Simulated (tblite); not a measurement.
Parent: `[CH3:1][P+:2]1([CH3:3])[CH2:4][CH2:5][C:6](=[O:7])[CH2:8][CH2:9]1` (charge +1) with C1–P2–C4–C5 -166°, P2–C4–C5–C6 56°, C4–C5–C6–O7 112°, C5–C6–C8–C9 67°, [C7H14OP]+.

Structures optimised with GFN2-xTB, isolated species. One conformer each, not checked by frequencies here.

| coordinate of the parent | value |
| --- | --- |
| C1–P2 | 1.806 Å |
| P2–C3 | 1.808 Å |
| P2–C4 | 1.818 Å |
| C4–C5 | 1.533 Å |
| C5–C6 | 1.523 Å |
| C6=O7 | 1.195 Å |
| C6–C8 | 1.524 Å |
| C8–C9 | 1.534 Å |
| P2–C9 | 1.819 Å |
| C1–P2–C3 | 109.2° |
| C1–P2–C4 | 110.2° |
| C1–P2–C9 | 110.6° |
| C3–P2–C4 | 110.7° |
| C3–P2–C9 | 110.6° |
| C4–P2–C9 | 105.5° |
| P2–C4–C5 | 110.6° |
| C4–C5–C6 | 111.1° |
| C5–C6–O7 | 122.7° |
| C5–C6–C8 | 114.5° |
| O7–C6–C8 | 122.7° |
| C6–C8–C9 | 111.2° |
| P2–C9–C8 | 110.3° |

How does the shared frame change in `[CH3:1][PH+:2]1[CH2:3][CH2:4][C:5](=[O:6])[CH2:7][CH2:8]1` (charge +1) with C1–P2–C3–C4 173°, P2–C3–C4–C5 -57°, C3–C4–C5–O6 -112°, C4–C5–C7–C8 -68°, [C6H12OP]+? Atoms pair as C1 = C1, P2 = P2, C4 = C3, C5 = C4, C6 = C5, O7 = O6, C8 = C7, C9 = C8 (parent first).

```json
{"parent": "C1–P2", "relative": "C1–P2", "value in the relative": "1.801 Å", "change": "-0.005"}
{"parent": "P2–C4", "relative": "P2–C3", "value in the relative": "1.812 Å", "change": "-0.006"}
{"parent": "C4–C5", "relative": "C3–C4", "value in the relative": "1.535 Å", "change": "+0.002"}
{"parent": "C5–C6", "relative": "C4–C5", "value in the relative": "1.525 Å", "change": "+0.002"}
{"parent": "C6=O7", "relative": "C5=O6", "value in the relative": "1.194 Å", "change": "-0.001"}
{"parent": "C6–C8", "relative": "C5–C7", "value in the relative": "1.525 Å", "change": "+0.001"}
{"parent": "C8–C9", "relative": "C7–C8", "value in the relative": "1.535 Å", "change": "+0.001"}
{"parent": "P2–C9", "relative": "P2–C8", "value in the relative": "1.812 Å", "change": "-0.007"}
{"parent": "C1–P2–C4", "relative": "C1–P2–C3", "value in the relative": "113.0°", "change": "+2.8"}
{"parent": "C1–P2–C9", "relative": "C1–P2–C8", "value in the relative": "113.0°", "change": "+2.4"}
{"parent": "C4–P2–C9", "relative": "C3–P2–C8", "value in the relative": "106.2°", "change": "+0.7"}
{"parent": "P2–C4–C5", "relative": "P2–C3–C4", "value in the relative": "109.4°", "change": "-1.2"}
{"parent": "C4–C5–C6", "relative": "C3–C4–C5", "value in the relative": "111.1°", "change": "0.0"}
{"parent": "C5–C6–O7", "relative": "C4–C5–O6", "value in the relative": "122.9°", "change": "+0.2"}
{"parent": "C5–C6–C8", "relative": "C4–C5–C7", "value in the relative": "114.3°", "change": "-0.2"}
{"parent": "O7–C6–C8", "relative": "O6–C5–C7", "value in the relative": "122.8°", "change": "+0.1"}
{"parent": "C6–C8–C9", "relative": "C5–C7–C8", "value in the relative": "111.1°", "change": "-0.1"}
{"parent": "P2–C9–C8", "relative": "P2–C8–C7", "value in the relative": "109.4°", "change": "-0.9"}
```

Of the parent's bonds, P2–C4 and P2–C9 change most and about equally (-0.007 to -0.006 Å). Point group Cs → Cs.

How does the shared frame change in `[CH3:1][P+:2]1([PH2:3])[CH2:4][CH2:5][C:6](=[O:7])[CH2:8][CH2:9]1` (charge +1) with C1–P2–P3–H 74° and 168°, C1–P2–C4–C5 -69°, P2–C4–C5–C6 -57°, C4–C5–C6–O7 -111°, C5–C6–C8–C9 -68°, [C6H13OP2]+? Atoms pair as P2 = P2, C3 = C1, C4 = C4, C5 = C5, C6 = C6, O7 = O7, C8 = C8, C9 = C9 (parent first).

```
  parent  relative  value in the relative  change
   P2–C3     P2–C1                1.815 Å  +0.007
   P2–C4     P2–C4                1.827 Å  +0.009
   C4–C5     C4–C5                1.533 Å   0.000
   C5–C6     C5–C6                1.522 Å  -0.001
   C6=O7     C6=O7                1.195 Å   0.000
   C6–C8     C6–C8                1.523 Å  -0.001
   C8–C9     C8–C9                1.532 Å  -0.002
   P2–C9     P2–C9                1.835 Å  +0.016
C3–P2–C4  C1–P2–C4                 108.6°    -2.1
C3–P2–C9  C1–P2–C9                 108.6°    -2.0
C4–P2–C9  C4–P2–C9                 104.3°    -1.2
P2–C4–C5  P2–C4–C5                 111.3°    +0.7
C4–C5–C6  C4–C5–C6                 110.9°    -0.2
C5–C6–O7  C5–C6–O7                 122.9°    +0.2
C5–C6–C8  C5–C6–C8                 114.4°    -0.1
O7–C6–C8  O7–C6–C8                 122.7°     0.0
C6–C8–C9  C6–C8–C9                 111.2°     0.0
P2–C9–C8  P2–C9–C8                 110.9°    +0.6
```

Of the parent's bonds, P2–C9 changes most (+0.016 Å). Bonds of the relative outside the shared frame: P2–P3 2.170 Å. Point group Cs → C1.

The numbers are calculated, not measured.

Run times: 3 timed runs behind this (GFN2-xTB geometry optimisation; inputs of 20 to 23 atoms) took 0.52 to 0.85 s of wall time each, on one thread of various Arm Neoverse processors. The hosts were shared with other jobs, which can slow a run.
